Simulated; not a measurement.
Reactions of C₂H₄F₂OSi, SMILES `OC(=CF)[SiH2]F`.

Isolated molecules relaxed with PBE0-D4/def2-TZVP; ΔE leaves out vibrations. CCSD(T)/CBS adds triple-zeta CCSD(T) − MP2 to the extrapolated MP2 energy (def2 sets, frozen cores). This one scheme is used for every species, atoms too. Double bonds are as drawn, so ΔE can hold a change between cis and trans. Functionals use def2-TZVPP. No spin–orbit coupling; open shells (•) take unrestricted orbitals. Spin–orbit coupling would lower the free atoms: a little for C, F, O, Si. Each species was taken in one conformer, which may not be the lowest.

| reaction | ωB97M-V (kcal/mol) | PBE-D4 (kcal/mol) | MP2/CBS(def2) (kcal/mol) | CCSD(T)/CBS(def2) (kcal/mol) |
| --- | --- | --- | --- | --- |
| `O/C(=C\F)[SiH2]F` + H₂ → `F[SiH3]` + `O/C=C\F` | -3.4 | -2.4 | -2.2 | -3.4 |
| `O/C(=C\F)[SiH2]F` + `NN([SiH3])[SiH3]` → `F[SiH2]N([SiH3])[SiH3]` + `N/C(O)=C\F` | -51.1 | -48.2 | -53.5 | -51.6 |
| `O/C(=C\F)[SiH2]F` → `O=CC(F)(F)[SiH3]` | 45.2 | 43.1 | 50.9 | 48.1 |
| `O/C(=C\F)[SiH2]F` + `C=N` → `C=N/C(O)=C/F` + `F[SiH3]` | 9.8 | 7.0 | 9.8 | 10.2 |
| `O/C(=C\F)[SiH2]F` + `[SiH3]N[SiH3]` → `F[SiH2]N([SiH3])[SiH3]` + `O/C=C\F` | -18.2 | -16.8 | -19.1 | -18.7 |
| `O/C(=C\F)[SiH2]F` → `OC1[SiH2]C1(F)F` | 68.8 | 63.2 | 74.0 | 72.4 |
| `O/C(=C\F)[SiH2]F` → `O/C=C\F` + `F[SiH]` | 47.5 | 48.3 | 53.8 | 49.5 |
| `O/C(=C\F)[SiH2]F` → `F[C@@H]1CO[Si@H]1F` | -27.1 | -23.9 | -27.8 | -26.1 |
| `O/C(=C\F)[SiH2]F` → `F[C@@H]1C[Si@@H](F)O1` | -43.5 | -39.5 | -44.8 | -42.3 |
| `O/C(=C\F)[SiH2]F` → 2 C• + 2 F• + 4 H• + O• + Si• | 944.5 | 968.4 | 971.8 | 943.4 |

Largest T1 diagnostic: 0.015, for `F[SiH]`.

Wall times of runs on species here (2 to 13 atoms): PBE-D4/def2-TZVPP single point (15 runs), 0.1 to 3.6 s each on 2 to 4 threads; CCSD(T)/def2-TZVPP single point (15 runs), 0.1 s to 13 min each on 2 to 4 threads, plus one NVIDIA H100 GPU for one of the runs. They ran on various Arm Neoverse and Intel Xeon processors (where recorded). Some hosts and some GPUs were shared, and the program was a development build.
